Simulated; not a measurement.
Reactions of CH₁₀N₂Si₂, SMILES `NC([SiH3])N[SiH3]`.

Computed with an electronic-structure code on PBE0-D4/def2-TZVP structures; ΔE is electronic, products minus reactants. CCSD(T)/CBS adds triple-zeta CCSD(T) − MP2 to the extrapolated MP2 energy (def2 sets, frozen cores). This one scheme is used for every species, atoms too. DFT in def2-TZVPP. B3LYP here is the variant with VWN-RPA as its local correlation; programs differ in this. Open shells (•) are unrestricted, without spin–orbit coupling. Spin–orbit coupling would lower the free atoms: a little for C, Si. def2 core potentials past Kr. Bonds to Ge, Se, Sn are less sure, by a few kJ/mol each and by 10 to 20 or more in all where they break to atoms, as the def2 sets lack core-valence functions. Scalar relativity is left out up to krypton. One conformer a species, not always the lowest.

```csv
reaction,CCSD(T)/CBS(def2) (eV)
`NC([SiH3])N[SiH3]` + `[OH][GeH]([F])[F]` → `[F][GeH]([F])[O][SiH3]` + `NCN[SiH3]`,-1.30
`NC([SiH3])N[SiH3]` + `O[SiH2]S` → `[SiH3]O[SiH2]S` + `NCN[SiH3]`,-1.36
`NC([SiH3])N[SiH3]` + H₂O → `OC([SiH3])N[SiH3]` + NH₃,?
`NC([SiH3])N[SiH3]` + `O[SiH2]N[SiH3]` → `O[SiH2]N[SiH2][SiH3]` + `NCN[SiH3]`,-0.28
`NC([SiH3])N[SiH3]` + `C[NH][SnH2][OH]` → `[OH][SnH2][NH][SiH3]` + `CNC(N)[SiH3]`,?
`NC([SiH3])N[SiH3]` + `NB[SeH]` → `[SiH3]NB[SeH]` + `NCN[SiH3]`,-0.74
`NC([SiH3])N[SiH3]` + `O[SiH2]N[SiH3]` → `[SiH3]N[SiH2]O[SiH3]` + `NCN[SiH3]`,-1.38
`NC([SiH3])N[SiH3]` → `N[SiH2]C[SiH2]N`,-2.37
`NC([SiH3])N[SiH3]` + H–F → `NC(F)[SiH3]` + `N[SiH3]`,?
`NC([SiH3])N[SiH3]` → C• + 10 H• + 2 N• + 2 Si•,51.11
```

(1) Fill in the missing values. (Best estimate.)

Largest T1 diagnostic: 0.013, for `[OH][SnH2][NH][SiH3]`.

Results:

(1) Computed: `NC([SiH3])N[SiH3]` + H₂O → `OC([SiH3])N[SiH3]` + NH₃: -0.02 eV; `NC([SiH3])N[SiH3]` + `C[NH][SnH2][OH]` → `[OH][SnH2][NH][SiH3]` + `CNC(N)[SiH3]`: -0.36 eV; `NC([SiH3])N[SiH3]` + H–F → `NC(F)[SiH3]` + `N[SiH3]`: -0.10 eV.

Wall times of runs on species here (2 to 15 atoms): PBE0-D4/def2-TZVPP single point (21 runs), 0.15 to 8 s each on 2 to 4 threads, plus one NVIDIA H100 GPU for 4 of the runs; PBE0-D4/def2-TZVP vibrational analysis (9 runs), 0.8 s to 2.7 min each on 2 to 4 threads. They ran on various AMD EPYC, Arm Neoverse and Intel Xeon processors (where recorded). Some hosts and some GPUs were shared, and the program was a development build.
